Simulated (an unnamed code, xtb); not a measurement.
One start, two levels: FH5O2Si2 (intended: SMILES O[Si](O)(F)[SiH3]), torsions set: H6-O1-Si2-Si5 = 60 deg, Si5-Si2-O3-H7 = 180 deg, F4-Si2-Si5-H8 = -120 deg.

```xyz
10

O      1.3632    -0.2342     1.4037
Si     0.2120    -0.6729     0.2080
O     -1.2386    -1.1919     0.9657
F      0.8323    -1.9289    -0.7303
Si    -0.2142     1.0851    -1.1043
H      0.9356     0.5036     1.9074
H     -0.9697    -1.9649     1.5234
H      0.5819     2.2359    -0.6527
H     -1.6451     1.4150    -1.0292
H      0.1425     0.7534    -2.4916
```
Charge 0, spin multiplicity 1.

With GFN2-xTB (xtb) the first stationary point (not proven a minimum (small imaginary modes left: 11i cm⁻¹)) lies 13.9 kcal/mol below the start; the intended bonds are there; point group C1.

### Question
What does PBE0/def2-TZVP, restricted in the unnamed code give from the same start?

### Answer
The same connectivity: the first stationary point (minimum) lies 13.6 kcal/mol below the start; the intended bonds are there; point group C1.
Bonds (Å): O1–Si2 1.636, O1–H6 0.958, Si2–O3 1.632, Si2–F4 1.593, Si2–Si5 2.335, O3–H7 0.960, Si5–H8 1.488, Si5–H9 1.486, Si5–H10 1.486; angles (°): Si2–O1–H6 117.8, O1–Si2–O3 112.7, O1–Si2–F4 102.8, O1–Si2–Si5 114.2, O3–Si2–F4 109.8, O3–Si2–Si5 106.8, F4–Si2–Si5 110.5, Si2–O3–H7 118.9, Si2–Si5–H8 109.2, Si2–Si5–H9 110.9, Si2–Si5–H10 109.7, H8–Si5–H9 109.0, H8–Si5–H10 108.6, H9–Si5–H10 109.3. PBE0: Another start of this set ends 0.67 kcal/mol lower at this level (same bonds; that end against this one: another conformation, H–O–Si–O torsions 37/157° against 56/58°; C1). Bonds are judged by distance (1.2 times the sum of covalent radii, 1.32 for bridging hydrogen, 1.5 where pieces are held stiffly; atoms across a flat four-ring of two O, N, S or halogen bridges, and doubly bridged s-block atoms, are not joined).
